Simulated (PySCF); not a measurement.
These are B3LYP-D3(BJ)/def2-TZVP // PBE-D3(BJ)/def2-SVP run with PySCF values and carry that method's errors. All species are isolated molecules in the gas phase. One relaxed conformer stands for a flexible species; it need not be the lowest. B3LYP has the VWN-RPA correlation part, as in Gaussian. 

Reference species: [Fe(formamidinato)2] (triplet; the order of the spin states depends on the level) (neutral, multiplicity 3).

```yaml
coordination_number: 6
charge on the central atom (Mulliken): 0.55 e
charge on the central atom (meta-Löwdin): 0.84 e
```

Changed species: [Ni(formamidinato)2] (excited triplet) (M = Ni, multiplicity 3; the reference has M = Fe, multiplicity 3).

**Question.** Predict the effect on the coordination number, charge on the central atom (Mulliken) and charge on the central atom (meta-Löwdin).

**Answer.** the coordination number hardly moves; the charge on the central atom (Mulliken) falls by 0.03 e, to 0.52 e; the charge on the central atom (meta-Löwdin) rises by 0.16 e, to 1.00 e.
